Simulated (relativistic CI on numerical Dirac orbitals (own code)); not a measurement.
Forbidden transitions in Sg70+

Computed by Dirac-Coulomb-Breit CI, KLI orbitals optimised for each configuration, QED by a radiative potential, unscaled Slater integrals (own radial code, finite nucleus).

CI space (outside the closed core [Ar] 3d10): 4s2 4p6, 4s2 4p5 4d, 4s2 4p5 4f, 4s 4p6 4d, 4s 4p6 4f, 4s2 4p5 5s, 4p6 4d 4f, 4p6 4d2, 4p5 4d3, 4p5 4d2 4f, 4p5 4d2 5s, 4p6 4f2, 4p5 4d 4f2, 4p5 4f3, 4p5 4f2 5s. Double excitations out of closed p, d and f shells are left out; levels of such configurations are missing from the list, as are those of other unlisted configurations, and high levels can miss mixing partners.

```tsv
λ vac (nm)	Lower	Upper	Type	A (s⁻¹)	log gf
0.85011	4s2 4p5 4d 3P°_0 [2]	4s2 4p5 5s 3P°_2 [34]	E2	2.51e+09	-3.87
0.85302	4s2 4p5 4d 3F°_2 [18]	4s2 4p5 5s 3P°_0 [38]	E2	2.47e+10	-3.57
0.85620	4s2 4p5 4d 3P°_1 [3]	4s2 4p5 5s 3P°_2 [34]	E2	7.05e+09	-3.41
0.85747	4s2 4p5 4d 3F°_3 [4]	4s2 4p5 5s 3P°_2 [34]	E2	7.00e+09	-3.41
0.85903	4s2 4p5 4d 3D°_2 [5]	4s2 4p5 5s 3P°_2 [34]	E2	8.60e+09	-3.32
0.93471	4s2 4p5 4d 3F°_4 [6]	4s2 4p5 5s 3P°_2 [34]	E2	1.77e+10	-2.94
0.93477	4s2 4p5 4d 3P°_2 [20]	4s2 4p5 5s 3P°_0 [38]	E2	2.94e+10	-3.41
0.93777	4s2 4p5 4d 1D°_2 [7]	4s2 4p5 5s 3P°_2 [34]	E2	2.73e+09	-3.74
0.94403	4s2 4p5 4d 3D°_3 [8]	4s2 4p5 5s 3P°_2 [34]	E2	7.70e+09	-3.29
0.94502	4s 4p6 4d 3D_1 [22]	4p6 4d2 3P_1 [43]	E2	1.11e+10	-3.35
0.94704	4s 4p6 4d 3D_1 [22]	4p6 4d2 3P_2 [41]	E2	8.06e+09	-3.27
0.94791	4s 4p6 4d 3D_3 [24]	4p6 4d2 3F_4 [44]	E2	1.53e+10	-2.73
0.94935	4s 4p6 4d 3D_2 [23]	4p6 4d2 3P_1 [43]	E2	1.33e+09	-4.27
0.94946	4s 4p6 4d 3D_2 [23]	4p6 4d2 1G_4 [42]	E2	1.05e+10	-2.89
0.95140	4s 4p6 4d 3D_2 [23]	4p6 4d2 3P_2 [41]	E2	3.65e+09	-3.61
0.95209	4s 4p6 4d 3D_1 [22]	4p6 4d2 3F_3 [40]	E2	4.73e+09	-3.35
0.95649	4s 4p6 4d 3D_2 [23]	4p6 4d2 3F_3 [40]	E2	7.72e+09	-3.13
0.95814	4s 4p6 4d 1D_2 [25]	4p6 4d2 3F_4 [44]	E2	8.21e+09	-2.99
1.0429	4s 4p6 4d 3D_3 [24]	4p6 4d2 3P_1 [43]	E2	6.64e+09	-3.49
1.0429	4s 4p6 4d 3D_2 [23]	4p6 4d2 3P_0 [37]	E2	1.44e+10	-3.63
1.0430	4s 4p6 4d 3D_3 [24]	4p6 4d2 1G_4 [42]	E2	2.79e+09	-3.39
1.0454	4s 4p6 4d 3D_3 [24]	4p6 4d2 3P_2 [41]	E2	5.54e+09	-3.34
1.0515	4s 4p6 4d 3D_3 [24]	4p6 4d2 3F_3 [40]	E2	4.10e+09	-3.32
1.0517	4s 4p6 4d 3D_1 [22]	4p6 4d2 3F_2 [36]	E2	4.41e+09	-3.44
1.0554	4s 4p6 4d 1D_2 [25]	4p6 4d2 1G_4 [42]	E2	4.86e+09	-3.14
1.0571	4s 4p6 4d 3D_2 [23]	4p6 4d2 3F_2 [36]	E2	9.27e+09	-3.11
1.0578	4s 4p6 4d 1D_2 [25]	4p6 4d2 3P_2 [41]	E2	1.78e+09	-3.83
1.0641	4s 4p6 4d 1D_2 [25]	4p6 4d2 3F_3 [40]	E2	2.12e+09	-3.60
1.8268	4s2 4p5 4d 3F°_4 [6]	4s2 4p5 4d 3F°_3 [21]	E2	1.96e+08	-4.16
1.8268	4s2 4p5 4d 3F°_4 [6]	4s2 4p5 4d 3F°_3 [21]	M1	1.61e+09	-3.25
1.8383	4s2 4p5 4d 3F°_4 [6]	4s2 4p5 4d 3P°_2 [20]	E2	5.21e+08	-3.88
1.8385	4s2 4p5 4d 1D°_2 [7]	4s2 4p5 4d 3F°_3 [21]	M1	1.98e+08	-4.15
1.8385	4s2 4p5 4d 1D°_2 [7]	4s2 4p5 4d 3F°_3 [21]	E2	2.43e+08	-4.06
1.8501	4s2 4p5 4d 1D°_2 [7]	4s2 4p5 4d 3P°_2 [20]	M1	9.61e+08	-3.61
1.8533	4s2 4p5 4d 3P°_1 [3]	4s2 4p5 4d 3F°_2 [18]	M1	1.20e+08	-4.51
1.8533	4s2 4p5 4d 3P°_1 [3]	4s2 4p5 4d 3F°_2 [18]	E2	2.19e+08	-4.25
1.8592	4s2 4p5 4d 3F°_3 [4]	4s2 4p5 4d 3F°_2 [18]	E2	2.34e+08	-4.22
1.8592	4s2 4p5 4d 3F°_3 [4]	4s2 4p5 4d 3F°_2 [18]	M1	1.71e+09	-3.35
1.8627	4s2 4p5 4d 3D°_3 [8]	4s2 4p5 4d 3F°_3 [21]	E2	2.42e+08	-4.05
1.8627	4s2 4p5 4d 3D°_3 [8]	4s2 4p5 4d 3F°_3 [21]	M1	6.78e+08	-3.61
1.8666	4s2 4p5 4d 3D°_2 [5]	4s2 4p5 4d 3F°_2 [18]	E2	2.79e+08	-4.14
1.8666	4s2 4p5 4d 3D°_2 [5]	4s2 4p5 4d 3F°_2 [18]	M1	6.07e+08	-3.80
1.8746	4s2 4p5 4d 3D°_3 [8]	4s2 4p5 4d 3P°_2 [20]	E2	2.32e+08	-4.21
1.8746	4s2 4p5 4d 3D°_3 [8]	4s2 4p5 4d 3P°_2 [20]	M1	7.55e+08	-3.70
1.9626	4s2 4p5 4d 1P°_1 [9]	4s2 4p5 4d 3P°_2 [20]	M1	7.17e+08	-3.68
```

Terms are leading LS components. Brackets give the number of a level in order of energy, since labels repeat. The list gives strong lines, with weight on those to low levels, among the lowest 200 of 1757 levels, so that lines to higher ones, which can be the strongest, are missing. Levels whose partners in the same complex of configurations lie outside the list can be far off, and so can their lines. Rates are taken at the computed energies, electric ones in the length gauge.

At this charge energies of transitions that change n are usually good to better than 1 %, and those within a shell (Δn = 0) to a few per cent.

From the table, what is the radiative lifetime of 4s2 4p5 5s 3P°_2?

The listed rates from this level add up to about 5.33e+10 s⁻¹, 99 % of its decay; with all channels τ = 1.87e-11 s.

LS names give the leading component of a level, which can be under half, so a name can repeat, a term be missing and a line seem to break the LS rules.

Cost: the calculation behind this took 0.91 s of wall time on one thread of Intel Xeon 6975P-C (Granite Rapids). The host was shared with other jobs, which can slow a run.
